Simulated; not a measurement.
Coupled-cluster diagnostics for InH2(NMe2) (C2H8InN).

Geometry of the singlet (B3LYP-D4/def2-SVP):

```xyz
12

In   -0.763    0.651   -1.809
H    -0.914   -0.596   -2.989
H    -1.123    2.337   -1.845
N    -0.013    0.004   -0.013
C     0.208    0.875    1.118
C     0.366   -1.366    0.245
H    -0.359    0.545    2.015
H    -0.102    1.908    0.893
H     1.277    0.907    1.419
H     0.174   -2.005   -0.632
H     1.444   -1.462    0.496
H    -0.194   -1.799    1.101
```

In the def2 sets In takes a core potential; there is no spin–orbit coupling. Correlated methods freeze 7 core orbitals; core or outer-core shells of In are correlated, in sets that lack core-valence functions.

Problem. Estimate the CCSD(T) correlation energy, the shares of MP2 and (T), T1 and the reference's ⟨S²⟩ for: charge 0, singlet, own geometry in def2-TZVP; and the rough time on 4 threads of Arm Neoverse V2 on a shared host.

Solution. 
| state | basis | correlation (eV) | MP2 share (%) | (T) share (%) | T1 | ⟨S²⟩ (pure) | wall time |
| --- | --- | --- | --- | --- | --- | --- | --- |
| charge 0, singlet, own geometry | def2-TZVP | -24.881 | 92.5 | 3.5 | 0.017 | 0.00 (0.00) | 77 s |
Customary marks for T1 are 0.02 (closed shells), 0.045 (open shells) and about 0.05 (3d metals). T1 stays under 0.02 throughout.
